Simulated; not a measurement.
Values are calculated unless marked as measured or tabulated.
The plutonium ion Pu+, configuration [Rn] 5f6 7s1 (the NIST ground configuration). Code: a radial shooting solver on a logarithmic mesh with Libxc functionals. Model: scalar-relativistic Kohn-Sham, PBE, spin-unpolarised, spherical densities, point nucleus.

Radial electron density D(r) = 4 pi r^2 rho(r):

| r (bohr) | D(r) (e/bohr) |
|---|---|
| 0.002621 | 74.29 |
| 0.003609 | 97.77 |
| 0.004931 | 119.5 |
| 0.00679 | 134.3 |
| 0.009351 | 135.6 |
| 0.01288 | 125.4 |
| 0.01773 | 120.1 |
| 0.02423 | 139.2 |
| 0.03336 | 175.5 |
| 0.04595 | 182.6 |
| 0.06327 | 152.7 |
| 0.08644 | 156.7 |
| 0.119 | 179.2 |
| 0.1639 | 131.9 |
| 0.2258 | 115.9 |
| 0.3109 | 126.0 |
| 0.4247 | 69.57 |
| 0.5849 | 43.06 |
| 0.8055 | 34.01 |
| 1.109 | 18.35 |
| 1.515 | 10.92 |
| 2.087 | 4.922 |
| 2.874 | 1.450 |
| 3.958 | 0.4484 |
| 5.451 | 0.1169 |
| 7.446 | 0.01336 |
| 10.25 | 0.0003624 |

D(r) has 4 maxima, at r = 0.00816, 0.0411, 0.115, 0.282 bohr, and minima at 0.0166, 0.0725, 0.202 bohr, inside which lie 1.83, 10.82, 30.12 electrons.

Timing: the calculation behind this took 0.2 s of wall time on one thread (processor not recorded).
